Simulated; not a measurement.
`SCBCl`, relaxed with RKS PBE0-D4/def2-TZVP in the Gaussian-basis code of the program from a PBE-D4/def2-SVP geometry. The force threshold is 0.005 eV/Å; the program also tests the step.

Charge 0, multiplicity 1.

Start:

```xyz
8

S    -0.184   -1.640   -0.815
C     0.397   -0.083   -0.040
B    -0.804    0.849    0.341
Cl   -0.563    2.587    0.447
H     1.025   -2.269   -0.848
H     1.159    0.438   -0.655
H     0.877   -0.310    0.945
H    -1.906    0.428    0.626
```

```
         step  energy (eV)  largest force (eV/Å)  largest move (Å)
            1  -25128.6451                 0.614             0.000
            2  -25128.6741                 0.237             0.023
            3  -25128.6770                 0.147             0.024
            4  -25128.6788                 0.079             0.034
            5  -25128.6792                 0.026             0.004
            6  -25128.6808                 0.023             0.066
            7  -25128.6810                 0.127             0.103
            8  -25128.6818                 0.042             0.035
            9  -25128.6819                 0.028             0.012
           10  -25128.6822                 0.010             0.025
           11  -25128.6822                 0.048             0.053
           12  -25128.6824                 0.037             0.021
           13  -25128.6824                 0.021             0.006
           14  -25128.6825                 0.015             0.010
           15  -25128.6826                 0.006             0.024
           16  -25128.6826                 0.018             0.053
           17  -25128.6826                 0.012             0.022
18 (rejected)  -25128.6825                 0.036             0.020
           19  -25128.6826                 0.007             0.010
           20  -25128.6827                 0.004             0.007
           21  -25128.6827                 0.003             0.005
           22  -25128.6827                 0.001             0.005
```

End:

```xyz
8

S    -0.176   -1.725   -0.564
C     0.386   -0.086   -0.043
B    -0.814    0.842    0.310
Cl   -0.486    2.473    0.838
H     1.034   -2.262   -0.788
H     0.975    0.396   -0.831
H     1.039   -0.155    0.834
H    -1.959    0.516    0.245
```

Run time 120 s (2 threads of an Intel Xeon Platinum 8259CL on a shared host); peak host memory 0.37 GiB.
